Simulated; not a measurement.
A set of 12 reactions (ligand exchange), with CCSD(T)/CBS values in kJ/mol:

```csv
reaction,ΔE
`C#CCBCC` + H₂S → `CCBS` + `C#CC`,-90.7
`[SiH3][O][Mg][SH]` + CH₃OH → `C[O][Mg][O][SiH3]` + H₂S,13.5
`FB(F)C1CO1` + `O[SiH3]` → `FB(F)O[SiH3]` + `C1CO1`,-123.1
`[F][GaH][SiH3]` + `N[SiH3]` → `[SiH3][NH][GaH][SiH3]` + H–F,23.8
`CO[SiH2][SiH2]Cl` + H–F → `CO[SiH2]F` + `[SiH3]Cl`,-159.7
`C=[CH][AlH][NH2]` + H–F → `C=[CH][AlH][F]` + NH₃,-97.6
`[F][GaH][SiH3]` + H₂S → `[F][GaH][SH]` + SiH₄,-77.9
`C=C[B](C)[GaH][F]` + HCl → `C=CB(C)Cl` + `[F][GaH2]`,-111.3
`C[O][In]([Cl])[Br]` + HCl → `[Cl][In]([Cl])[Br]` + CH₃OH,-83.9
`C[SiH2][AlH][OH]` + `CNC` → `C[SiH2]N(C)C` + `[OH][AlH2]`,-47.5
`[SiH3][O][Mg][SH]` + `CNB[SiH3]` → `CN([SiH3])B[SiH3]` + `[OH][Mg][SH]`,93.7
`CCB(N)O` + HBr → `CCB(O)Br` + NH₃,15.5
```

Isolated molecules relaxed with PBE0-D4/def2-TZVP; ΔE leaves out vibrations. CBS: MP2 limit from def2 TZ/QZ plus the TZ coupled-cluster correction, frozen cores. This one scheme is used for every species. Functionals use def2-TZVPP. B3LYP here is the variant with VWN-RPA as its local correlation; programs differ in this. def2 core potentials past Kr. For Br, Ga, In, Mg outer-core shells are correlated without core-valence functions, which leaves a few kJ/mol of doubt a bond. Scalar relativity is left out up to krypton. One conformer a species, not always the lowest.

(1) Give the mean, mean absolute and largest difference (level minus CCSD(T)/CBS, kJ/mol) for: PBE-D4, B3LYP-D4, ωB97X-V, B2PLYP, PBE, r2SCAN, B3LYP, SCS-MP2/def2-TZVPP, CCSD(T)/def2-TZVPP, HF/def2-QZVPP, MP2/def2-QZVPP, SCS-MP2/def2-QZVPP, HF/CBS(def2), CCSD/CBS(def2). (Best estimate.)

The largest T1 diagnostic in the set is 0.014, for `[F][GaH][SiH3]` (customary mark 0.02).

CCSD(T)/CBS is a level of theory with its own doubt, and the functionals carry their triple-zeta basis error, so these figures describe this set and don't rank the functionals.

Answers

(1) Computed: 
```
             level  mean  mean absolute  largest
            PBE-D4   6.4            8.1     21.6
          B3LYP-D4   1.0            3.3     15.4
           ωB97X-V   0.7            4.1     18.9
            B2PLYP  -0.6            6.0     18.2
               PBE   6.8            8.6     24.5
            r2SCAN   1.0            5.1     18.6
             B3LYP   1.7            8.5     27.4
SCS-MP2/def2-TZVPP  -3.2            5.1    -13.3
CCSD(T)/def2-TZVPP   0.0            1.5     -3.3
     HF/def2-QZVPP  -5.5           17.7    -35.1
    MP2/def2-QZVPP  -3.7            3.8    -11.3
SCS-MP2/def2-QZVPP  -3.3            5.0    -12.8
      HF/CBS(def2)  -5.5           17.8    -35.5
    CCSD/CBS(def2)  -0.4            2.1     -4.1
```

Wall-clock times of runs on species here (2 to 16 atoms): PBE-D4/def2-TZVPP single point (39 runs), 0.2 to 16 s each on 2 to 4 threads, plus one NVIDIA H100 GPU for 2 of the runs; wB97X-V/def2-TZVPP single point (39 runs), 0.4 to 31 s each on 2 to 4 threads, plus one NVIDIA H100 GPU for 2 of the runs; MP2/def2-QZVPP single point (25 runs), 3.8 to 96 s each on 2 to 4 threads, plus one NVIDIA H100 GPU for 3 of the runs; PBE0-D4/def2-TZVP vibrational analysis (35 runs), 1.2 s to 4.3 min each on 2 to 4 threads, plus one NVIDIA H100 GPU for 3 of the runs. They ran on various AMD EPYC, Arm Neoverse and Intel Xeon processors (where recorded). Some hosts and some GPUs were shared, so the times are rough. The program was a development build.
